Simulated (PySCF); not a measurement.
Cartesian coordinates in Å; atom numbers follow the order of the lines, from 1:
```xyz
7

Cu    0.005   -0.002    0.585
C     0.015   -0.002    2.425
O     0.011    0.005    3.555
C    -0.008    0.000   -1.335
H    -1.034   -0.025   -1.741
H     0.525   -0.877   -1.742
H     0.484    0.899   -1.745
```

Geometry: PBE0-D3(BJ)/def2-SVP; GIAO absolute shieldings from PySCF, gas phase, non-relativistic, averaged over equivalent atoms.

At PBE0/pcSseg-1 (pcSseg-2 on Cu) (139 basis functions, 14 s wall time on 1 thread of an x86-64 server CPU, shared host):
| atoms | σ (ppm) |
| --- | --- |
| Cu1 | 650.6 |
| C2 | 17.3 |
| C4 | 199.4 |
| O3 | -25.2 |
| H5/H6/H7 | 32.05 |

Task: Estimate the result of repeating the calculation with B3LYP/pcSseg-1 (pcSseg-2 on Cu).

Result: 
| atoms | σ at B3LYP/pcSseg-1 (pcSseg-2 on Cu) | change |
| --- | --- | --- |
| Cu1 | 602.4 | -48.2 |
| C2 | 15.3 | -2.0 |
| C4 | 193.4 | -6.0 |
| O3 | -23.7 | +1.5 |
| H5/H6/H7 | 32.10 | +0.05 |

The largest change is at Cu1 (Cu bonded to 2 C). Cost: 139 basis functions, 9.5 s wall time on 1 thread of an x86-64 server CPU, shared host.
